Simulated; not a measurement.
Reactions of C$_{2}$H$_{9}$NSSi (`C[SiH](N)CS`).

Gas-phase electronic energies from the program, PBE0-D4/def2-TZVP geometries. CBS: MP2 limit from def2 TZ/QZ plus the TZ coupled-cluster correction, frozen cores. This one scheme is used for every species. DFT in def2-TZVPP. B3LYP here is the variant with VWN-RPA as its local correlation; programs differ in this. For Br, Ga, Ge, Se outer-core shells are correlated without core-valence functions, which leaves a few kJ/mol of doubt a bond. Scalar relativity is left out up to krypton. Each species was taken in one conformer, which may not be the lowest. Close contacts that the SMILES don't draw, and that count in the energies: Ga···S 2.62 Å in `S[CH2][GaH2]`.

| reaction | CCSD(T)/CBS(def2) (kJ/mol) |
| --- | --- |
| `C[SiH](N)CS` + CH₃OH → `CO[SiH](C)N` + CH₃SH | ? |
| `C[SiH](N)CS` + H–F → `C[SiH2]N` + `FCS` | 97 |
| `C[SiH](N)CS` + `N=[C](O)[GeH2][NH2]` → `C[SiH](N)[GeH2][NH2]` + `N=C(O)CS` | -2 |
| `C[SiH](N)CS` + `C[SiH2]O` → `C[SiH](O)CS` + `C[SiH2]N` | ? |
| `C[SiH](N)CS` + `N[SiH](F)BCl` → `C[Si@H](N)[Si@@H](N)F` + `SCBCl` | ? |
| `C[SiH](N)CS` + `[CH3][Zn][CH2][AlH2]` → `C[SiH](N)[CH2][AlH2]` + `[CH3][Zn][CH2]S` | 19 |
| `C[SiH](N)CS` + `[Cl][GeH2][Br]` → `C[SiH](N)Br` + `S[CH2][GeH2][Cl]` | -28 |
| `C[SiH](N)CS` + H₂Se → `C[SiH](N)[SeH]` + CH₃SH | -67 |
| `C[SiH](N)CS` + HCl → `C[SiH](N)Cl` + CH₃SH | -112 |
| `C[SiH](N)CS` + `[GaH3]` → `S[CH2][GaH2]` + `C[SiH2]N` | -1 |

Q: Fill in the missing values. (Estimate.)

A: the program gave: `C[SiH](N)CS` + CH₃OH → `CO[SiH](C)N` + CH₃SH: -106.0 kJ/mol; `C[SiH](N)CS` + `C[SiH2]O` → `C[SiH](O)CS` + `C[SiH2]N`: -0.9 kJ/mol; `C[SiH](N)CS` + `N[SiH](F)BCl` → `C[Si@H](N)[Si@@H](N)F` + `SCBCl`: -9.1 kJ/mol.

Largest T1 diagnostic: 0.013, for `[CH3][Zn][CH2]S`.

Wall-clock times of runs on species here (2 to 15 atoms): PBE0-D4/def2-TZVPP single point (27 runs), 0.15 to 6.5 s each on 2 to 4 threads, plus one NVIDIA H100 GPU for 3 of the runs; PBE0-D4/def2-TZVP vibrational analysis (17 runs), 1.2 s to 5 min each on 2 to 4 threads, plus one NVIDIA H100 GPU for 2 of the runs. They ran on various AMD EPYC, Arm Neoverse and Intel Xeon processors (where recorded). Some hosts and some GPUs were shared, so the times are rough. The program was a development build.
